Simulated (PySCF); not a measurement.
Isomers of C3H7B. Gas-phase values, no solvent. One relaxed conformer stands for each flexible species; it need not be the lowest. Strings in code marks are SMILES.

These are PySCF with PBE-D3(BJ)/def2-TZVP values and carry that method's errors. All candidates: neutral, multiplicity 1. Excitations are Tamm–Dancoff values on a coarser integration grid. The basis has no diffuse functions, so Rydberg states are missing or too high.

```yaml
HOMO–LUMO gap: 3.79 eV
T1 excitation (TDA): 3.65 eV
HOMO: -6.13 eV
```

Problem. Name which member has these values.
(A) `BC(=C)C`
(B) `B/C=C\C`
(C) `BC1CC1`
(D) `BCC=C`

Solution. D, `BCC=C`. The others give `B/C=C\C`: 3.96 eV, 3.29 eV, -6.87 eV; `BC1CC1`: 5.02 eV, 4.69 eV, -7.09 eV; `BC(=C)C`: 3.92 eV, 3.23 eV, -6.87 eV
